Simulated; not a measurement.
Ionisation of the mendelevium ion Md70+, [Ar] 3d10 4s2 4p1, to [Ar] 3d10 4s2 as the strength of local exchange is varied. Method: scalar-relativistic Kohn-Sham, Slater X-alpha exchange (alpha = 2/3 is LDA exchange), no correlation, spin-unpolarised, spherical densities, finite nucleus; Fermi nuclear charge, rms radius 5.89 fm (estimated from 0.836 A^(1/3) + 0.57 fm); computed with a radial shooting solver on a logarithmic mesh with Libxc functionals.

alpha  E(Md70+) (hartree)  exchange (hartree)  IE (eV)  -e of the level emptied (eV)  <r> of it (bohr)
0.597         -30985.9840           -313.5387   5274.9                   5235.0 (4p)            0.2626
0.643         -31010.4885           -337.8974   5282.5                   5242.7 (4p)            0.2624
0.667         -31023.2792           -350.6177   5286.4                   5246.7 (4p)            0.2623
0.744         -31064.3433           -391.4811   5299.1                   5259.6 (4p)            0.2619
0.834         -31112.3926           -439.3455   5313.9                   5274.7 (4p)            0.2614
0.991         -31196.3469           -523.1051   5339.9                   5301.2 (4p)            0.2605

NIST Atomic Spectra Database: 5680 +/- 60 eV (theoretical). The central value is not met in this range of alpha. Spin polarisation and multiplet splitting are left out, so open shells lie too high by an amount that depends on their filling. Spin-orbit splitting is averaged out at the scalar-relativistic level.

Beside tabulated values, note that spin-unpolarised runs miss the spin-polarisation part of the exchange energy of open shells, and scalar-relativistic runs lack spin-orbit coupling.

Run times: 12 timed runs behind this took 0.1 to 0.12 s of wall time each (median 0.11 s), on one thread (processor not recorded).
